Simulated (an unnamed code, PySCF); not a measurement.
C3H12Si3, charge +1, doublet, at a GFN2-xTB geometry (a state made from the parent by changing its charge; the spin is typed, not shown lowest), with bond 15-5 at 1.4 times its length. Base run: CASSCF(3,5)/STO-3G (PySCF).

The PySCF input:
```python
from pyscf import gto, scf, mcscf
import numpy

mol = gto.M(
    atom='''
C    -0.702211    1.238818   -1.076559
Si    1.082842    1.434083   -0.466217
C     1.879096   -0.295417   -0.154437
Si    0.741747   -1.447330    0.895291
C    -1.020692   -1.451563    0.194684
Si   -1.908548    0.268081    0.089206
H    -0.716244    0.772421   -2.060893
H    -1.178269    2.210886   -1.191033
H     1.887729    1.922647   -1.599586
H     1.134661    2.219214    0.764085
H     2.090948   -0.772037   -1.110052
H     2.836090   -0.172197    0.346091
H     1.332439   -2.768179    0.616896
H     0.753395   -1.001540    2.285937
H    -1.946976   -2.285356    1.071442
H    -1.034162   -1.913197   -0.791901
H    -1.958161    0.896973    1.407725
H    -3.227837    0.133443   -0.526250
''',
    basis='sto-3g',
    charge=1,
    spin=1,
    verbose=4,
)

mf = scf.ROHF(mol)
mf.kernel()
mc = mcscf.CASSCF(mf, 5, 3)
mc.fix_spin_(ss=0.75)
mc.kernel()
occ = numpy.linalg.eigvalsh(mc.fcisolver.make_rdm1(mc.ci, mc.ncas, mc.nelecas))[::-1]
ss = mc.fcisolver.spin_square(mc.ci, mc.ncas, mc.nelecas)[0]
print('natural occupations', occ.round(4), ' <S^2>', round(ss, 4))
```

Programs used: unnamed code, PySCF; a row that names a program was run with it.

Each row names what was changed in the base input (with any setting that the change needs).

```tsv
change	ΔE vs base (mEh)	natural occupations	<S^2> of the state	outcome
base	0.000	1.92 1.00 0.08 0.00 0.00	0.75	converged
state_average = 2 states	(withheld)	-	-	converged
active space = 9 electrons, 9 orbitals	(withheld)	(withheld)	0.75	converged
fix_spin_ = off	0.000	1.92 1.00 0.08 0.00 0.00	0.75	converged
orbitals = fixed (CASCI)	46.203	2.00 1.00 0.00 0.00 0.00	0.75	converged
orbitals = fixed (CASCI); correction = SC-NEVPT2	-283.6	2.00 1.00 0.00 0.00 0.00	0.75	converged
active space = 9 electrons, 8 orbitals	(withheld)	(withheld)	0.75	converged
active space = 9 electrons, 7 orbitals	-	-	-	not converged
conv_tol = 1e-5	0.004	1.92 1.00 0.08 0.00 0.00	0.75	converged
code = unnamed	0.035	-	-	converged
correction = SC-NEVPT2	-280.7	1.92 1.00 0.08 0.00 0.00	0.75	converged
```

Question: Fill in the missing entries.

Answer: 
- state_average = 2 states, ΔE vs base (mEh): 36.633
- active space = 9 electrons, 9 orbitals, ΔE vs base (mEh): -52.661
- active space = 9 electrons, 9 orbitals, natural occupations: 1.98 1.97 1.97 1.92 1.00 0.08 0.03 0.02 0.02
- active space = 9 electrons, 8 orbitals, ΔE vs base (mEh): -33.661
- active space = 9 electrons, 8 orbitals, natural occupations: 2.00 1.98 1.97 1.92 1.00 0.08 0.03 0.02

Active orbitals are taken around the Fermi level unless the row says otherwise; CASSCF can end in different local minima, and two programs can end on different orbitals. State-averaged rows give the lowest state.

Open shells are given as the SCF converged; they aren't shown to be the lowest states, and a large step between rows can be another state.
